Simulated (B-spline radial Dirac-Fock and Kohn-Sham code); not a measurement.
# Photoemission from Mt at 5850 eV, detector at θ = 54.7°, φ = 0°

System: atomic meitnerium, 1s2 2s2 2p6 3s2 3p6 3d10 4s2 4p6 4d10 4f14 5s2 5p6 5d10 5f14 6s2 6p6 6d7 7s2 (predicted ground configuration). The computed values come from an atomic code on a B-spline grid: Dirac-Hartree-Slater photoionisation with a Latter tail; cross sections with all multipoles, angular parameters from the dipole term and its interference with E2. Thresholds are orbital energies of the model. For linearly polarised light dσ/dΩ = σ/(4π) [1 + β P₂(cos θ) + (δ + γ cos²θ) sin θ cos φ], with θ from the polarisation vector and φ the angle between the beam and the projection of the electron momentum on the plane normal to the polarisation. The dipole factor is 1 + βP₂ and the non-dipole term is the rest of the bracket. Open shells are filled statistically over j.

Input of the calculation (task.json; shells as n, l, electrons):

```json
{"items": [{
  "Z": 109,
  "q": 0,
  "cfg": [[1, 0, 2], [2, 0, 2], [2, 1, 6], [3, 0, 2], [3, 1, 6], [3, 2, 10], [4, 0, 2], [4, 1, 6], [4, 2, 10], [4, 3, 14], [5, 0, 2], [5, 1, 6], [5, 2, 10], [5, 3, 14], [6, 0, 2], [6, 1, 6], [6, 2, 7], [7, 0, 2]],
  "A": 277,
  "rrms": 6.0196,
  "do": "xps",
  "hv": [53.1, 58.3, 60, 88.5, 98.4, 98.5, 102.0, 200, 253.0, 263.0, 267.0, 300, 369.0, 374.0, 485.0, 539.0, 722.0, 888.0, 1000, 1486.9, 1770.0, 1780.0, 2600.0, 2610.0, 3670.0, 4000, 5850.0, 8047.8, 9251.7, 12900.0]
}]}
```

Launch: `python xray2_run.py task.json out`

```csv
subshell,threshold (eV),σ (kb),β,γ,δ,dipole factor,non-dipole term,dσ/dΩ (kb/sr)
3d5/2,5725.9,149,0.38,-0.08,0.006,1.000,-0.018,11.6
4s,2698.6,5.23,1.29,1.21,-0.001,1.001,+0.329,0.554
4p1/2,2476.1,5.30,1.48,0.71,-0.034,1.001,+0.166,0.492
4p3/2,1836.9,17.8,1.41,0.08,-0.005,1.001,+0.017,1.45
4d3/2,1484.9,20.7,1.26,-0.02,0.050,1.001,+0.035,1.70
4d5/2,1378.0,27.5,1.38,0.10,0.039,1.001,+0.060,2.32
4f5/2,913.9,12.3,1.08,0.76,0.182,1.001,+0.357,1.33
4f7/2,882.6,14.8,1.05,0.82,0.184,1.001,+0.373,1.62
5s,682.0,1.56,1.34,0.85,-0.008,1.001,+0.224,0.152
5p1/2,583.2,1.77,1.65,0.33,-0.036,1.001,+0.061,0.150
5p3/2,403.6,5.09,1.53,0.00,-0.003,1.001,-0.003,0.404
5d3/2,258.0,4.85,1.38,0.08,0.053,1.001,+0.066,0.412
5d5/2,231.9,6.34,1.43,0.22,0.040,1.001,+0.094,0.553
5f5/2,61.68,2.09,1.10,0.83,0.172,1.001,+0.367,0.227
5f7/2,56.46,2.48,1.06,0.88,0.174,1.001,+0.383,0.273
6s,118.2,0.380,1.36,0.77,-0.010,1.001,+0.201,0.0363
6p1/2,83.85,0.386,1.68,0.26,-0.034,1.001,+0.044,0.0321
6p3/2,48.62,0.930,1.55,-0.01,-0.002,1.001,-0.005,0.0737
6d3/2,10.58,0.344,1.40,0.11,0.054,1.001,+0.072,0.0294
6d5/2,8.06,0.403,1.44,0.25,0.041,1.001,+0.100,0.0353
7s,10.31,0.0439,1.36,0.75,-0.010,1.001,+0.197,0.00418
```
